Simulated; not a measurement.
A made-up structure of C2H4BN, singlet:

| atom | x (Å) | y (Å) | z (Å) |
| --- | --- | --- | --- |
| C1 | -0.1619 | 0.9520 | -0.3049 |
| N2 | 0.3381 | -0.2485 | 0.2997 |
| B3 | 0.0601 | -1.4851 | 0.3324 |
| C4 | 1.3251 | -1.0046 | 1.1804 |
| H5 | -1.0396 | 0.7510 | -0.9214 |
| H6 | -0.4078 | 1.6587 | 0.4896 |
| H7 | 0.6356 | 1.3894 | -0.9081 |
| H8 | -0.7955 | -2.0430 | -0.1961 |

It is relaxed with PBE-D4/def2-SVP and then PBE0-D4/def2-TZVP. Atoms count as bonded within 1.22 times the sum of their covalent radii (H–H: 0.88 Å). The end point is not checked to be a true minimum.

Q: Does its bonding change? (Judge from chemistry; the calculation decides.)

A: By the calculation: No: no bond forms or breaks.

Where it ends: The first stage lowers the energy by 1.12 eV in 8 steps. It ends as C₂H₄BN ([CH3][N]1[BH][C]1):
| atom | x (Å) | y (Å) | z (Å) |
| --- | --- | --- | --- |
| C1 | -0.1218 | 1.0600 | -0.2702 |
| N2 | 0.2214 | -0.2923 | 0.0858 |
| B3 | -0.0118 | -1.6175 | 0.3851 |
| C4 | 1.3644 | -0.9354 | 0.3398 |
| H5 | -0.6452 | 1.0606 | -1.2274 |
| H6 | -0.7877 | 1.4756 | 0.4875 |
| H7 | 0.7923 | 1.6504 | -0.3369 |
| H8 | -0.8578 | -2.4313 | 0.5079 |

Labels in which every atom is bracketed show which atoms are joined, not bond orders.

For scale, one of the runs: PBE0-D4/def2-TZVP relaxation, 148 basis functions, launched by `dft run in.yaml --threads 2 --pin off --events-out ev --progress --plain --max-ram 4352MiB`. The run took about 100 s on 2 CPU threads of an Intel Xeon (shared host).
